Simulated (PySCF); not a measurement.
Species: C3H8B (charge -1).
Atom-mapped SMILES: `[CH2:1]=[CH:2][BH2-:3][CH3:4]` (hydrogens: H5, H6 on C1; H7 on C2; H8, H9 on B3; H10, H11, H12 on C4)

Torsions of this conformer, `[CH2:1]=[CH:2][BH2-:3][CH3:4]`: C1–C2–B3–C4 -125°.

The closed-shell ground state was solved at several levels (PySCF, density fitting, gas phase, non-relativistic). Geometry: PBE0-D3(BJ)/def2-SVP, one conformer, isolated ion. No diffuse functions stand in pcJ-1, pcSseg-1 and pcSseg-2, which bears on an anion's orbital energies.

```
            level  basis functions  HOMO (eV)  LUMO (eV)  gap (eV)
      B3LYP/pcJ-1              188      -1.41       5.28      6.69
wB97X-D/def2-SVPD              144      -3.55       6.05      9.60
    PBE0/pcSseg-1              108      -1.59       5.51      7.10
```

What might PBE0/pcSseg-2 (256 basis functions) give for the same quantities?

HOMO -1.72 eV, LUMO 4.76 eV, gap 6.48 eV.

Over all these levels, which gives the widest orbital gap and which the narrowest?

wB97X-D/def2-SVPD (range-separated hybrid) has the widest, 9.60 eV, and PBE0/pcSseg-2 (global hybrid, 25 % exact exchange) the narrowest, 6.48 eV. Functional and basis both differ between the two, so the spread mixes both effects.

Wall-clock times with 12 atoms in the input: PBE0/pcSseg-1 NMR shielding, 6.4 s; B3LYP/pcJ-1 indirect spin-spin coupling, 14 s; PBE0/pcSseg-2 NMR shielding, 22 s; TDDFT wB97X-D/def2-SVPD, 35 s. They ran on one thread (processor not recorded). This isn't a like-for-like benchmark.
